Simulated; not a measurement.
Values are calculated unless marked as measured or tabulated.
All-electron atom: the scandium ion Sc2+ in [Ne] 3s2 3p5.5 3d1 4p0.5 (fractional occupations, a model configuration).

Code: a radial shooting solver on a logarithmic mesh with Libxc functionals. Model: scalar-relativistic Kohn-Sham, r2SCAN, spin-polarised, spherical densities, finite nucleus; open shells are filled with parallel spins first; meta-GGA in the generalised Kohn-Sham scheme; Fermi nuclear charge, rms radius 3.5459 fm.

Energy parts (hartree):
part                       energy
total                  -762.82769
kinetic                 768.69001
electron-nucleus      -1798.20903
Hartree                 305.21657
exchange-correlation    -38.52523

Orbitals (lengths in bohr, moments of r in powers of bohr; r(max) is where P^2 peaks):
orbital  occ.  eigenvalue (hartree)     <r^2>   r(max)      <r^4>   <1/r>
1s up       1             -163.0985  0.007180  0.04781  0.0001331   20.77
1s down     1             -163.0893  0.007179  0.04781  0.0001331   20.77
2s up       1             -18.46764    0.1388   0.2831    0.03413   4.315
2s down     1             -18.45034    0.1386   0.2831    0.03397   4.317
2p up       3             -15.21952    0.1166   0.2323    0.02823   4.204
2p down     3             -15.19958    0.1164   0.2323    0.02807   4.205
3s up       1              -2.85250     1.300   0.9222      2.695   1.314
3s down     1              -2.76958     1.310   0.9234      2.749   1.309
3p up       3              -2.01998     1.530   0.9614      3.986   1.191
3p down   2.5              -1.93799     1.540   0.9636      4.040   1.187
3d up       1              -0.80021     2.659    1.040      15.67  0.8905
3d down     0              -0.71329     2.607    1.041      15.23  0.8983
4s up       0              -0.64056     10.43    2.714      161.3  0.4304
4p up     0.5              -0.48299     14.10    3.165      294.8  0.3652
4d up       0              -0.27512     26.70    4.383       1077  0.2778

The highest occupied level is 4p up at -13.143 eV. The configuration is held as typed, so some empty levels lie below it. The electron density at the nucleus is 7287 e/bohr^3 (large components only). Spin moment in Bohr magnetons: 2. Summed over all electrons, <r^2> = 21.75 bohr^2, which gives a Langevin (diamagnetic) susceptibility term of -17.2 x 10^-6 cm^3/mol. The spin density at the nucleus is -0.0566 e/bohr^3 (1s -0.2448, 2s -0.1467, 3s 0.3350).

The calculation behind this took 0.2 s on one thread (processor not recorded).
